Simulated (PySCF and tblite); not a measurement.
Values are calculated unless marked as measured or tabulated.
C₉H₁₀O₂, numbered as in [CH3:1][O:2][c:3]1[cH:4][cH:5][c:6]([C:7]([CH3:8])=[O:9])[cH:10][cH:11]1.

Free energies: PBE0-D3(BJ)/def2-SVP (IEF-PCM, chloroform) on GFN2-xTB structures plus GFN2-xTB thermal terms, symmetry and mirror images included. Conformers within 3 kcal/mol (GFN2-xTB free energy) were kept, 5 at most. GIAO shieldings: mPW1PW91/pcSseg-1 (IEF-PCM, chloroform). Shifts are against TMS (¹H), TMS (¹³C) at the same level. Run with PySCF (density fitting) and tblite.

Problem. Predict the averaged NMR shifts at 298.15 K.

Solution. ¹H: 8.43 (H5/H10, 2H), 7.22 (H4/H11, 2H), 4.12 (H1, 3H), 2.70 (H8, 3H) ppm. ¹³C: 203.0 (C7), 172.3 (C3), 138.2 (C5/C10), 133.4 (C6), 118.8 (C4/C11), 57.3 (C1), 29.9 (C8) ppm.

Problem. How do the conformers differ?

Solution. Torsions listed: C1–O2–C3–C4, C5–C6–C7–O9.
```json
{"conformer": "1", "shape": "0°, 180°", "weight %": "50.5"}
{"conformer": "2", "shape": "180°, 180°", "weight %": "49.5"}
```

```tsv
signal	1	2	average
H1	4.13	4.12	4.12
H4/H11	7.21	7.24	7.22
H5/H10	8.43	8.43	8.43
H8	2.70	2.70	2.70
C1	57.3	57.3	57.3
C3	172.3	172.3	172.3
C4/C11	118.8	118.8	118.8
C5/C10	138.2	138.2	138.2
C6	133.5	133.3	133.4
C7	202.9	203.1	203.0
C8	29.8	30.0	29.9
```

Shifts are unscaled: against experiment ¹³C can be off by 15 ppm or more and ¹H by 0.8 ppm.


Conformer gaps in def2-SVP on xTB geometries can be 2 kcal/mol too large for S=O, P=O and other polar bonds.

Cost: the run behind this (21 atoms in its input) took 4.6 min of wall time on one thread of Arm Neoverse V2. The host was shared with other jobs.
